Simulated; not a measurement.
Results of a calculation; reference values are marked as such.
Mean orbital radii <r> (bohr) of the lawrencium ion Lr+, [Rn] 5f14 7s2, at several levels of relativity; Dirac values are averaged over j with weights 2j + 1. Spin-unpolarised spherical Kohn-Sham, LDA (Slater exchange, Perdew-Wang correlation), point nucleus unless stated (finite: rms radius 5.9465 fm), a radial shooting solver on a logarithmic mesh with Libxc functionals. A level marked "c x" has the speed of light scaled by that factor.

| shell | non-rel. | scalar-rel. | Dirac | Dirac, c x 1.25 | change of magnitude, last against first (%) |
|---|---|---|---|---|---|
| 4p | 0.3135 | 0.2919 | 0.2887 | 0.2982 | -4.85 |
| 4d | 0.3059 | 0.3014 | 0.3016 | 0.3029 | -0.98 |
| 4f | 0.2859 | 0.2898 | 0.2904 | 0.2884 | +0.87 |
| 5s | 0.6327 | 0.5339 | 0.5347 | 0.5737 | -9.33 |
| 5p | 0.6531 | 0.6102 | 0.6051 | 0.6233 | -4.57 |
| 5d | 0.7070 | 0.7020 | 0.7036 | 0.7040 | -0.43 |
| 6s | 1.436 | 1.169 | 1.173 | 1.279 | -10.95 |
| 6p | 1.611 | 1.503 | 1.490 | 1.538 | -4.58 |
| 5f | 0.9215 | 0.9906 | 0.9966 | 0.9632 | +4.53 |
| 6d (empty) | 2.405 | 2.634 | 2.640 | 2.543 | +5.73 |
| 7s | 3.731 | 3.146 | 3.152 | 3.402 | -8.80 |
| 7p (empty) | 4.487 | 4.412 | 4.357 | 4.411 | -1.70 |

Run times: 4 timed runs behind this needed 0.15 to 0.22 s of wall time each, on one thread (processor not recorded).
